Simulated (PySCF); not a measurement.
In(F)3(OH2) (F₃H₂InO), SMILES O.[F][In]([F])[F] (of its parts, which are bonded in the computed structure), neutral, multiplicity 1.

Geometry optimised at B3LYP-D3(BJ)/def2-SVP. A frequency run showed that this geometry is not a minimum. The structure was generated by enumeration; whether it is a known compound was not checked. The def2 effective core potentials stand for the cores of In; spin–orbit coupling is left out.

Two levels are set side by side: TDA-PBE/def2-SVPD (PySCF) and TDA-LC-ωPBE/def2-SVPD (PySCF). Vertical, same geometry. The lowest singlet is HOMO−2→LUMO 70 %, HOMO→LUMO 28 % with PBE and HOMO−2→LUMO 48 %, HOMO→LUMO 34 % with the other functional; states are paired by order. Differences are taken from unrounded values.

```
quantity                               TDA-LC-ωPBE
-------------------------------------  -----------
lowest singlet excitation (eV)                7.14
lowest triplet excitation (TDA) (eV)          6.49
first bright state (f over 0.05) (eV)         7.34
its oscillator strength                       0.09
```

Q: What does TDA-PBE give, and how far is it from TDA-LC-ωPBE? (An estimate is asked for; the answer gives what the named calculation found.)

A: 
```tsv
quantity	TDA-PBE	TDA-PBE minus TDA-LC-ωPBE
lowest singlet excitation (eV)	5.23	-1.91
lowest triplet excitation (TDA) (eV)	4.84	-1.65
first bright state (f over 0.05) (eV)	5.56	-1.78
its oscillator strength	0.06	-0.03
```

A lower first singlet is the usual sign of a functional without exact exchange. Differences between two approximate levels are no errors against the true value.

Rough cost on one machine, each run with all the roots and properties that it gave: TDA-LC-ωPBE against TDA-PBE about 3 times.
